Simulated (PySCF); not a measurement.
Input for PySCF:
```python
from pyscf import gto, scf, cc

mol = gto.M(
    atom='''
C     0.001860    0.104490    0.566404
C    -0.001727    1.417715   -0.192030
C     0.000064   -1.228257   -0.251914
H    -0.880850    0.061189    1.229917
H     0.889157    0.062525    1.223858
H     0.002932   -2.122887    0.388569
H     0.885480    1.388919   -0.898346
H    -0.893705    1.387576   -0.892255
H    -0.884828   -1.271172   -0.890228
H     0.880630   -1.269840   -0.896272
''',
    basis='def2-svp',
    charge=-1,
    spin=0,
    verbose=4,
    max_memory=1800,
)

mf = scf.RHF(mol)
mf.kernel()

mycc = cc.CCSD(mf, frozen=3)
mycc.kernel()
print('E(CCSD) = %.10f' % mycc.e_tot)
```

Q: What nuclear repulsion energy does CCSD/def2-SVP run with PySCF give?

A: 74.9305 Eh

Q: What is the computed SCF-reference HOMO-LUMO gap (CCSD/def2-SVP)?

A: 9.86 eV, between Hartree–Fock orbitals. def2-SVP has no diffuse functions, so the anion's LUMO lies too high and the gap is set largely by the basis; diffuse functions would narrow it a lot.

Q: Predict the number of basis functions from CCSD/def2-SVP.

A: 77

Q: Predict the coupled-cluster correlation energy (without the perturbative part) from CCSD/def2-SVP.

A: -0.4954 Eh
